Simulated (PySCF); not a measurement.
Compound: W(CO)6, C6O6W (singlet state).
Structure used (PBE0-D3(BJ)/def2-SVP), in Å, numbered top down from 1:
```
atom  x, y, z in Å
W1     0.001    0.000    0.000
C2    -0.012   -0.004    2.072
O3    -0.019   -0.006    3.214
C4     0.011    0.004   -2.072
O5     0.017    0.007   -3.214
C6     2.073    0.008    0.005
O7     3.215    0.013    0.007
C8    -2.071   -0.009   -0.007
O9    -3.213   -0.014   -0.011
C10   -0.011    2.072    0.002
O11   -0.017    3.214    0.004
C12    0.011   -2.072   -0.001
O13    0.017   -3.214   -0.001
```

Computed with PBE0-D3(BJ)/def2-SVP geometry optimisation, gas phase, def2 core potentials past Kr (PySCF 2.14.0).

Q: Which atoms are bound to W1, and at what distances?

A: 6 atoms: C2 2.072 Å, C8 2.072 Å, C10 2.072 Å, C12 2.072 Å, C6 2.072 Å, C4 2.072 Å. The nearest atom not counted as bound is O3, at 3.21 Å (others tie with it).

Q: List the angles at W1.

A: 
| angle | degrees | distance of the outer atoms (Å) |
| --- | --- | --- |
| C10–W1–C12 | 180.0 | 4.14 |
| C2–W1–C4 | 179.9 | 4.14 |
| C6–W1–C8 | 179.9 | 4.14 |
| C2–W1–C6 | 90.2 | 2.94 |
| C6–W1–C10 | 90.1 | 2.93 |
| C4–W1–C8 | 90.1 | 2.93 |
| C4–W1–C12 | 90.1 | 2.93 |
| C2–W1–C10 | 90.1 | 2.93 |
| C8–W1–C12 | 90.0 | 2.93 |
| C4–W1–C10 | 89.9 | 2.93 |
| C6–W1–C12 | 89.9 | 2.93 |
| C2–W1–C12 | 89.9 | 2.93 |
| C8–W1–C10 | 89.9 | 2.93 |
| C2–W1–C8 | 89.8 | 2.93 |
| C4–W1–C6 | 89.8 | 2.93 |

Q: What is the shape at W1?

A: Octahedral: the three widest angles are 180.0°, 179.9° and 179.9°, the others run from 89.8° to 90.2°.

Q: What are the other bond lengths?

A: C2–O3 and 5 like bonds 1.142 Å.

Q: Give some angles away from the centre.

A: W1–C2–O3 180.0°.

Q: What are the rotational constants (commonest isotopes, rigid rotor)?

A: A = 583.7, B = 583.1, C = 581.8 MHz: a spherical top.

Point group: Oh (tolerance 0.08 Å). Charge 0, singlet. No frequency check.

Time: 2.7 min wall, 3.9 min CPU; peak memory 0.96 GiB. Hardware: 2 threads of an Arm Neoverse N1, on a shared host. These figures are those of the optimisation.
